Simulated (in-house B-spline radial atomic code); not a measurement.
Response of neutral nobelium as one setting changes: the radius of a hard wall (bohr). Method: PBE. A dash marks a strongly mixed or unbound state. A box has no continuum, so excitations may lie above minus the highest level. Computed with a B-spline radial code for spherical atoms: linear response of the closed shell [Rn] 5f14 7s2 with the functional's adiabatic kernel; scalar-relativistic (spin-free one-electron X2C), finite nucleus, no spin-orbit coupling, no double excitations, S, P, D and F terms only; shells from n = 5 respond. Only terms of natural parity with L up to 3 were computed.

Spin-orbit coupling is strong here, so these LS terms don't match observed levels.

| radius of a hard wall (bohr) | lowest 1P (eV) | lowest 3P, Tamm-Dancoff (eV) | minus highest occupied level (eV) | α (bohr³) |
| --- | --- | --- | --- | --- |
| 4.5 | 5f → 6d 8.330 | 5f → 6d 6.632 | -3.317 | 19.36 |
| 5.5 | - | - | 0.990 | 34.3 |
| 6.5 | ? | ? | ? | ? |
| 8 | 7s → 7p 4.666 | 7s → 7p 3.493 | 3.661 | 78.13 |
| 10 | ? | ? | ? | ? |
| 15 | 7s → 7p 3.617 | 7s → 7p 2.817 | 4.094 | 113.9 |

What belongs in the row for 10?

lowest 1P (eV): 7s → 7p 4.043; lowest 3P, Tamm-Dancoff (eV): 7s → 7p 3.035; minus highest occupied level (eV): 4.009; α (bohr³): 100.8.

What belongs in the row for 6.5?

lowest 1P (eV): 7s → 7p 5.666; lowest 3P, Tamm-Dancoff (eV): 7s → 7p 4.439; minus highest occupied level (eV): 2.698; α (bohr³): 52.28.

Time and hardware: 6 timed runs behind this took 2.3 to 3.2 s of wall time each (median 2.7 s), on one thread of Arm Neoverse N1. The hosts were shared with other jobs.
